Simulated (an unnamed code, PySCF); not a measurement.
Reaction 2 R1 → P1, each structure at its B3LYP-D3(BJ)/def2-TZVP stationary point, reached from a drawn start (curvature not checked).
R1, Cl2Co (SMILES [Cl][Co][Cl]) (charge 0, multiplicity 4, Z-matrix in Å and degrees):
```
Co
Cl 1 2.0987
Cl 1 2.0987 2 179.94
```
P1, Cl4Co2 (SMILES [Cl][Co]1<-[Cl][Co]([Cl])<-[Cl]1) (charge 0, multiplicity 7):
```xyz
6

Co     1.59674     0.00393    -0.00724
Co    -1.59678    -0.00552    -0.00070
Cl    -0.00506     1.67398    -0.02123
Cl     0.00510    -1.67574     0.00678
Cl     3.71521     0.01400     0.00447
Cl    -3.71522    -0.01055     0.01792
```

P less R. No zero-point or thermal terms; open shells are unrestricted; no spin–orbit coupling. One arrangement of each flexible species, with no search for the lowest. The spin states of the d-block species are the ones drawn and need not be the lowest.

Correlated levels freeze the cores.

Codes used: unnamed code; PySCF for the D3/D4 terms. All values are computed, each at the level named.

```tsv
level	reaction energy (eV)
PBE/def2-TZVPP	-1.336
BLYP-D3(BJ)/def2-TZVPP	-1.309
revPBE-D3(BJ)/def2-TZVPP	-1.351
revPBE-D4/def2-TZVPP	-1.367
B3LYP-D4/def2-TZVPP	-1.377
BHLYP-D4/def2-TZVPP	-1.597
wB97X-V/def2-TZVPP	[?]
SCS-MP2/def2-QZVPP	[?]
CCSD(T)/def2-SVP	[?]
```

Task: Complete the blanks.

Result: 
- wB97X-V/def2-TZVPP, reaction energy (eV): -1.547
- SCS-MP2/def2-QZVPP, reaction energy (eV): -1.607
- CCSD(T)/def2-SVP, reaction energy (eV): -2.056
